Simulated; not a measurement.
Consider the redistribution: `C[SiH2]BBr` + `B/C=C/O[SiH3]` → `BB[SiH2]C` + `[SiH3]O/C=C\Br`.

Calculated with an electronic-structure code (gas phase, PBE0-D4/def2-TZVP geometries, no zero-point term in ΔE). CBS: MP2 limit from def2 TZ/QZ plus the TZ coupled-cluster correction, frozen cores. Double bonds are as drawn, so ΔE can hold a change between cis and trans. Functionals use def2-TZVPP. B3LYP here is the variant with VWN-RPA as its local correlation; programs differ in this. For Br outer-core shells are correlated without core-valence functions, which leaves a few kJ/mol of doubt a bond. Scalar relativity is left out up to krypton. One conformer a species, not always the lowest.

**Question.** Is it downhill or uphill in electronic energy at CCSD(T)/CBS, and by how much? (Best estimate.)

**Answer.** The calculation gave: Uphill: ΔE = +191.2 kJ/mol.

**Question.** What do these levels give: PBE-D4, PBE0-D4, B3LYP, SCS-MP2/def2-TZVPP, HF/def2-QZVPP, SCS-MP2/def2-QZVPP? (An estimate is asked.)

**Answer.** Computed: PBE-D4 175.9, PBE0-D4 182.3, B3LYP 183.1, SCS-MP2/def2-TZVPP 194.8, HF/def2-QZVPP 198.1, SCS-MP2/def2-QZVPP 194.9 kJ/mol.

Largest T1 diagnostic among the species: 0.013.

From PBE to PBE0 (25 % exact exchange), in def2-TZVPP and without D4, ΔE moves by +6.4 kJ/mol.

Wall-clock times of runs on species here (10 to 12 atoms): PBE-D4/def2-TZVPP single point (4 runs), 1.6 to 4 s each on 2 to 4 threads; PBE0-D4/def2-TZVP vibrational analysis, 3.5 min on 2 threads. They ran on various Arm Neoverse and Intel Xeon processors. The hosts were shared, and the program was a development build.
